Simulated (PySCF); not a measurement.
These are PBE-D3(BJ)/def2-TZVP // B3LYP-D3(BJ)/def2-SVP in PySCF values and carry that method's errors. Isolated molecules, 0 K electronic values unless said otherwise. One relaxed conformer stands for a flexible species; it need not be the lowest. Excitations are Tamm–Dancoff values on a coarser integration grid. The basis has no diffuse functions, so Rydberg states are missing or too high.

Reference species: [Al(F)3(H2O)] (neutral, multiplicity 1).

- LUMO: -1.81 eV
- S1–T1 gap (TDA): 0.05 eV

Changed species: [Al(F)3(O(CH3)2)] (adduct with O(CH3)2; the reference has adduct with H2O).

**Question.** Give the shifts of the LUMO and S1–T1 gap (TDA).

**Answer.** the LUMO rises by 1.00 eV, to -0.81 eV; the S1–T1 gap (TDA) rises by 0.27 eV, to 0.32 eV.
